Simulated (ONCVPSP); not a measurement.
## What one change does to a pseudopotential (Po, ONCV)

* Element: Po
* Generator: ONCVPSP 4.0.1
* Type: optimised norm-conserving Vanderbilt (ONCV)
* Functional: PBE
* Relativity: scalar-relativistic
* Frozen core: [Xe]
* Valence charge: 30
* Reference configuration: 4f14 5d10 6s2 6p2.5 (charge +1.5)
* Partial waves: 6s: rc 1.90 bohr, ncon 3, nbas 6, qcut 3.4 1/bohr, 2 projectors, debl 1.9 Ha; 6p: rc 2.45 bohr, ncon 4, nbas 7, qcut 3.4 1/bohr, 2 projectors, debl 2.5 Ha; 5d: rc 1.25 bohr, ncon 4, nbas 7, qcut 7.5 1/bohr, 2 projectors, debl 2.8 Ha; 4f: rc 0.50 bohr, ncon 4, nbas 9, qcut 39.8 1/bohr, 2 projectors, debl 2.7 Ha
* Local potential: polynomial inside 0.50 bohr (lpopt 5, dvloc0 0 Ha)
* Core correction: Teter function, fcfact 3.5, rcfact 1.3

In the f channel the program set the typed energies aside and used -6.854, 0.250 Ha.

Change: s: qcut 2.2; p: qcut 2.2; d: qcut 4.8; f: qcut 25.5.

Cutoffs: the cutoffs (Ha) at which the residual kinetic energy of the hardest occupied pseudo-wave falls to 1 and 0.1 mHa per electron; they do not see the model core or the augmentation charge, which bear on the density cutoff. Errors are all-electron minus pseudo energies relative to the spin-unpolarised reference configuration.

How do hardness, ghosts and transferability respond?

The potential gets harder (601 Ha and 664 Ha → 1349 Ha and 1731 Ha); both files keep a bound ghost (p, s); of the 4 tests that both files solve, the error grows in 1 and shrinks in 0 by more than 15 % and 0.3 meV (median size 6.1 → 5.7 meV).

```tsv
quantity	base	changed
cutoff, loose	601 Ha	1349 Ha
cutoff, tight	664 Ha	1731 Ha
loose cutoff by channel	s 18 Ha, p 6.5 Ha, d 27 Ha, f 601 Ha	s 26 Ha, p 18 Ha, d 96 Ha, f 1349 Ha
bound ghosts	s, p	s, p
GHOST(+) flags under 300 eV	s at 136.7 eV, d at 137.5 eV	d at 189.9 eV
error for 4f14 5d10 6s2 6p4, meV [ΔE -16.68 eV]	+7.3	+6.4
error for 4f14 5d10 6s2 6p3, meV [ΔE -7.47 eV]	+3.6	+3.4
error for 4f14 5d10 6s2 6p2, meV [ΔE 9.52 eV]	-4.8	-5.1
error for 4f14 5d10 6s0 6p6, meV [ΔE 6.55 eV]	-11	-16
s: phases at 1.93 bohr within 0.05 rad from the reference energy up to (Ha; the scan ends near 5)	3.3	3.5
p: phases at 2.49 bohr within 0.05 rad from the reference energy up to (Ha; the scan ends near 5)	n/a	n/a
d: phases at 1.27 bohr within 0.05 rad from the reference energy up to (Ha; the scan ends near 5)	4.9	to the end of the scan
f: phases at 0.51 bohr within 0.05 rad from the reference energy up to (Ha; the scan ends near 5)	to the end of the scan	to the end of the scan
rms error of d²Exc/dni dnj with the model core, mHa	7.38	7.23
```

 A true bound ghost makes a file unfit for plane-wave use even where its test errors are small: the radial tests pick states by their node count and pass the ghost by.

The phases are scanned on a grid, which can step over a narrow ghost, so a range of agreement may be shorter than given.

Timing: two timed runs behind this took 7.5 s of wall time each, on one thread (processor not recorded).
